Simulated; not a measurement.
Reactions of C$_{4}$H$_{6}$F$_{4}$, SMILES `FCCC(F)(F)CF`.

Gas-phase electronic energies from the program, PBE0-D4/def2-TZVP geometries. CCSD(T)/CBS is the MP2 limit (def2-TZVPP, def2-QZVPP) plus CCSD(T) − MP2 in def2-TZVPP, frozen cores. This one scheme is used for every species, atoms too. Functionals use def2-TZVPP. B3LYP here is the variant with VWN-RPA as its local correlation; programs differ in this. No spin–orbit coupling; open shells (•) take unrestricted orbitals. Spin–orbit coupling would lower the free atoms: a little for C, F. Each species was taken in one conformer, which may not be the lowest.

```tsv
reaction	B3LYP-D4 (kJ/mol)
`FCCC(F)(F)CF` + `N[SiH2]F` → `FCN[SiH2]F` + `CC(F)(F)CF`	-5
`FCCC(F)(F)CF` + H–F → `FCC(F)(F)F` + `CCF`	-3
`FCCC(F)(F)CF` + `CSS` → `CSSCF` + `CC(F)(F)CF`	-16
`FCCC(F)(F)CF` + H₂ → `FCC(F)F` + `CCF`	-48
`FCCC(F)(F)CF` + H₂ → `CC(F)(F)CF` + fluoromethane	-60
`FCCC(F)(F)CF` + `C[SiH3]` → `FCCC[SiH3]` + `FCC(F)F`	26
`FCCC(F)(F)CF` + H–F → `FCCF` + `FCC(F)F`	53
`FCCC(F)(F)CF` → `CC(F)(F)CF` + `[CH]F`	359
`FCCC(F)(F)CF` → 4 C• + 4 F• + 6 H•	5598
`FCCC(F)(F)CF` → `F[C]F` + `FCCCF`	250
```

Question: Give the CCSD(T)/CBS values in the same order. (Estimate.)

Answer: the program gave: 2, 12, -12, -41, -57, 27, 72, 362, 5616, 257 kJ/mol.

Largest T1 diagnostic: 0.018, for `[CH]F`.

Wall-clock times of runs on species here: PBE0-D4/def2-TZVP vibrational analysis (15 runs), 0.15 s to 4 min each. They ran on 2 to 4 threads of various AMD EPYC and Arm Neoverse processors (where recorded), plus one NVIDIA H100 GPU for one of the runs. Some shared hosts and GPUs; development build.
